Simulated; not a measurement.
All-electron atom: the tungsten ion W2+ in [Kr] 4d10 4f14 5s1.5 5p6 5d4 6p0.5 (fractional occupations, a model configuration).

Method: non-relativistic Kohn-Sham, SOGGA, spin-polarised, spherical densities, point nucleus; open shells are filled with parallel spins first (spin-orbit coupling, left out, can overturn this in heavy ions); relativity is left out, which matters for an element this heavy; computed with a radial shooting solver on a logarithmic mesh with Libxc functionals.

Energy parts (hartree):
| part | energy |
|---|---|
| total | -15284.6488 |
| kinetic | 15280.7221 |
| electron-nucleus | -36354.5212 |
| Hartree | 6090.7232 |
| exchange-correlation | -301.5729 |

Orbitals (lengths in bohr, moments of r in powers of bohr; r(max) is where P^2 peaks):
[
 {"orbital": "1s up", "occ.": "1", "eigenvalue (hartree)": "-2342.728", "r(max)": "0.01358", "<r>": "0.02048", "<r^4>": "7.911e-07"},
 {"orbital": "1s down", "occ.": "1", "eigenvalue (hartree)": "-2342.726", "r(max)": "0.01358", "<r>": "0.02048", "<r^4>": "7.911e-07"},
 {"orbital": "2s up", "occ.": "1", "eigenvalue (hartree)": "-385.6761", "r(max)": "0.07401", "<r>": "0.08650", "<r^4>": "0.0001291"},
 {"orbital": "2s down", "occ.": "1", "eigenvalue (hartree)": "-385.6663", "r(max)": "0.07401", "<r>": "0.08650", "<r^4>": "0.0001291"},
 {"orbital": "2p up", "occ.": "3", "eigenvalue (hartree)": "-369.7469", "r(max)": "0.05745", "<r>": "0.07317", "<r^4>": "0.00008122"},
 {"orbital": "2p down", "occ.": "3", "eigenvalue (hartree)": "-369.7389", "r(max)": "0.05745", "<r>": "0.07317", "<r^4>": "0.00008122"},
 {"orbital": "3s up", "occ.": "1", "eigenvalue (hartree)": "-88.59414", "r(max)": "0.2034", "<r>": "0.2197", "<r^4>": "0.004507"},
 {"orbital": "3s down", "occ.": "1", "eigenvalue (hartree)": "-88.58981", "r(max)": "0.2034", "<r>": "0.2197", "<r^4>": "0.004507"},
 {"orbital": "3p up", "occ.": "3", "eigenvalue (hartree)": "-81.20489", "r(max)": "0.1916", "<r>": "0.2098", "<r^4>": "0.004023"},
 {"orbital": "3p down", "occ.": "3", "eigenvalue (hartree)": "-81.20035", "r(max)": "0.1916", "<r>": "0.2098", "<r^4>": "0.004022"},
 {"orbital": "3d up", "occ.": "5", "eigenvalue (hartree)": "-67.41667", "r(max)": "0.1511", "<r>": "0.1840", "<r^4>": "0.002736"},
 {"orbital": "3d down", "occ.": "5", "eigenvalue (hartree)": "-67.40989", "r(max)": "0.1511", "<r>": "0.1840", "<r^4>": "0.002736"},
 {"orbital": "4s up", "occ.": "1", "eigenvalue (hartree)": "-18.29865", "r(max)": "0.4575", "<r>": "0.4901", "<r^4>": "0.1062"},
 {"orbital": "4s down", "occ.": "1", "eigenvalue (hartree)": "-18.28930", "r(max)": "0.4576", "<r>": "0.4900", "<r^4>": "0.1060"},
 {"orbital": "4p up", "occ.": "3", "eigenvalue (hartree)": "-15.21209", "r(max)": "0.4583", "<r>": "0.4972", "<r^4>": "0.1174"},
 {"orbital": "4p down", "occ.": "3", "eigenvalue (hartree)": "-15.20208", "r(max)": "0.4584", "<r>": "0.4971", "<r^4>": "0.1171"},
 {"orbital": "4d up", "occ.": "5", "eigenvalue (hartree)": "-9.58540", "r(max)": "0.4548", "<r>": "0.5139", "<r^4>": "0.1504"},
 {"orbital": "4d down", "occ.": "5", "eigenvalue (hartree)": "-9.57313", "r(max)": "0.4548", "<r>": "0.5135", "<r^4>": "0.1495"},
 {"orbital": "4f up", "occ.": "7", "eigenvalue (hartree)": "-2.24873", "r(max)": "0.4219", "<r>": "0.5897", "<r^4>": "0.4289"},
 {"orbital": "4f down", "occ.": "7", "eigenvalue (hartree)": "-2.22685", "r(max)": "0.4216", "<r>": "0.5849", "<r^4>": "0.4044"},
 {"orbital": "5s up", "occ.": "1", "eigenvalue (hartree)": "-3.11130", "r(max)": "1.053", "<r>": "1.167", "<r^4>": "3.420"},
 {"orbital": "5s down", "occ.": "0.5", "eigenvalue (hartree)": "-3.00898", "r(max)": "1.047", "<r>": "1.159", "<r^4>": "3.331"},
 {"orbital": "5p up", "occ.": "3", "eigenvalue (hartree)": "-2.21577", "r(max)": "1.133", "<r>": "1.286", "<r^4>": "5.302"},
 {"orbital": "5p down", "occ.": "3", "eigenvalue (hartree)": "-2.10278", "r(max)": "1.125", "<r>": "1.276", "<r^4>": "5.178"},
 {"orbital": "5d up", "occ.": "4", "eigenvalue (hartree)": "-0.88686", "r(max)": "1.430", "<r>": "1.763", "<r^4>": "22.37"},
 {"orbital": "5d down", "occ.": "0", "eigenvalue (hartree)": "-0.76018", "r(max)": "1.417", "<r>": "1.775", "<r^4>": "23.83"},
 {"orbital": "6s up", "occ.": "0", "eigenvalue (hartree)": "-0.69964", "r(max)": "2.622", "<r>": "2.918", "<r^4>": "132.1"},
 {"orbital": "6p up", "occ.": "0.5", "eigenvalue (hartree)": "-0.50957", "r(max)": "3.073", "<r>": "3.454", "<r^4>": "264.2"}
]

The highest occupied level is 6p up at -13.866 eV. The configuration is held as typed, so some empty levels lie below it. Virial ratio -V/T = 2.00026. Spin moment in Bohr magnetons: 5. The density falls to 0.001 e/bohr^3 at r = 4.01 bohr.

Time and hardware: the run behind this took 0.2 s of wall time on one thread (processor not recorded).
